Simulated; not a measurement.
Species: [Ta6Cl12(H2O)6]2+, charge 2, multiplicity 1, gas phase. Level: PBE-D3(BJ)/def2-SVPD // PBE-D3(BJ)/def2-SVP. The multiplicity was assumed; other spin states weren't computed. def2 core potentials replace the inner electrons of Ta. 1 Ha = 27.2114 eV.

```json
[
 {"state (all at the geometry of the parent)": "parent, N electrons", "total energy (Ha)": "-6319.45271"},
 {"state (all at the geometry of the parent)": "N − 1 electrons", "total energy (Ha)": "-6319.01844"},
 {"state (all at the geometry of the parent)": "N + 1 electrons", "total energy (Ha)": "-6319.70804"}
]
```

The Kohn–Sham HOMO–LUMO gap of the parent is 1.47 eV, and the atom farthest from the centroid lies 5.0 Å from it.

Question: Work out the vertical ionisation energy, the vertical electron affinity and the fundamental gap. Read what the fundamental gap exceeds the Kohn–Sham gap by as a charging energy e²/C, and give C and the radius of a conducting sphere of that capacitance.

Answer: IE = E(N − 1) − E(N) = 0.43427 Ha = 11.82 eV. EA = E(N) − E(N + 1) = 0.25533 Ha = 6.95 eV. Both are measured against an electron at rest far away. Fundamental gap IE − EA = 4.87 eV. Charging energy U = 4.87 − 1.47 = 3.40 eV. C = e²/U = 0.1602 aF·eV / 3.40 eV = 0.047 aF. A sphere has C = 4πε₀R, so R = 14.40 eV·Å / U = 4.2 Å, against 5.0 Å to the farthest nucleus. The reading is a model: it holds as far as a semilocal functional adds the electron as a classical charge, and a dielectric around the species lowers U.
